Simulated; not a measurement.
Values are calculated unless marked as measured or tabulated.
All-electron atom: Rn+ in [Hg] 6p4.75 5f0.25 (fractional occupations, a model configuration). Code: a radial shooting solver on a logarithmic mesh with Libxc functionals. Model: Dirac Kohn-Sham, LDA (Slater exchange, Perdew-Zunger correlation), spin-unpolarised, spherical densities, point nucleus; open shells fill j = l - 1/2 first.

Radial electron density D(r) = 4 pi r^2 rho(r):

```
   r/bohr * D(r) (the largest magnitude, 164, reaches the edge; | marks zero)
 0.002816 |                   *
 0.003332 |                       *
 0.003973 |                           *
 0.004737 |                               *
 0.005649 |                                   *
 0.006736 |                                       *
 0.008032 |                                         *
 0.009502 |                                          *
  0.01133 |                                          *
  0.01351 |                                        *
  0.01611 |                                      *
  0.01921 |                                     *
  0.02291 |                                      *
  0.02732 |                                         *
  0.03231 |                                              *
  0.03853 |                                                    *
  0.04595 |                                                      *
  0.05479 |                                                    *
  0.06533 |                                               *
   0.0779 |                                           *
  0.09216 |                                            *
   0.1099 |                                                 *
    0.131 |                                                   *
   0.1563 |                                              *
   0.1863 |                                    *
   0.2222 |                              *
   0.2628 |                               *
   0.3134 |                                   *
   0.3737 |                                 *
   0.4456 |                        *
   0.5314 |               *
   0.6336 |           *
   0.7496 |         *
   0.8938 |        *
    1.066 |     *
    1.271 |   *
    1.515 |  *
    1.807 | *
    2.155 |*
    2.549 |*
     3.04 *
    3.625 *
    4.322 *
    5.154 *
    6.146 *
     7.27 *
    8.669 *
    10.34 *
    12.33 *
     14.7 *
    17.53 *
    20.73 *
    24.72 *
```

D(r) has 5 maxima, at r = 0.00997, 0.0463, 0.129, 0.326, 10.1 bohr, and minima at 0.0198, 0.0824, 0.231, 6.66 bohr, inside which lie 2.04, 11.02, 30.04, 84.79 electrons.

Timing: the run behind this took 0.3 s of wall time on one thread of Arm Neoverse N1. The host was shared with other jobs.
